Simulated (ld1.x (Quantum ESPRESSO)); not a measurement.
Building the ultrasoft potential for Sm (PBE, scalar-relativistic).

| Quantity | Value |
| --- | --- |
| Element | Sm |
| Generator | ld1.x (Quantum ESPRESSO) 7.5 |
| Type | ultrasoft |
| Functional | PBE |
| Relativity | scalar-relativistic |
| Frozen core | [Kr] 4d10 |
| Valence charge | 16 |
| Reference configuration | 4f6 5s2 5p6 5d0.5 6s1.5 6p0 |
| Partial waves | 5s (bound): rcut 1.80, rcutus 2.40 bohr; 6s (bound): rcut 1.80, rcutus 2.40 bohr; 5p (bound): rcut 2.20, rcutus 2.75 bohr; 6p (bound, empty): rcut 2.20, rcutus 2.75 bohr; 5d (bound): rcut 2.05, rcutus 2.45 bohr; 5d channel at 3.85 Ry: rcut 2.05, rcutus 2.45 bohr; 4f (bound): rcut 0.70, rcutus 0.80 bohr; 4f channel at 0.65 Ry: rcut 0.70, rcutus 0.80 bohr |
| Local potential | all-electron potential smoothed inside 1.25 bohr (lloc = -1) |
| Core correction | none |
| Augmentation charge | PSQ, inside the norm-conserving radii |

All-electron outer shells of the reference configuration (PBE, scalar-relativistic, ld1.x):

```
shell  level (eV)  outermost node (bohr)  outermost maximum (bohr)
   4p     -246.92                   0.30                      0.56
   4d     -128.24                   0.28                      0.59
   5s      -42.65                   0.69                      1.27
   5p      -22.65                   0.73                      1.43
   6s       -3.37                   1.70                      3.71
   4f       -1.90                      –                      0.61
   5d       -1.36                   0.84                      2.22
   6p       -1.11                   2.07                      5.13
```

**Question.** Is the overlap operator S = 1 + Σ q|β⟩⟨β| positive definite (Bessel basis up to 400 Ry)?

**Answer.** No: its lowest eigenvalue is -0.534, in the p channel, so the generalised eigenproblem breaks down once the basis is large enough.

Its largest configuration-test error is -4.8 meV (4f6 5s2 5p6 5d0 6s1 6p0). Test run stopped at test 3 of 7 (negative rho).

The ghost test of this file was not conclusive. Its overlap operator is not positive definite in a basis up to 400 Ry (lowest eigenvalue s -0.01, p -0.53), so the file is unfit for use: the generalised eigenproblem breaks down once the basis is large enough, and its test numbers describe a broken file.

Cost: the run behind this took 3.7 s on one thread (processor not recorded).
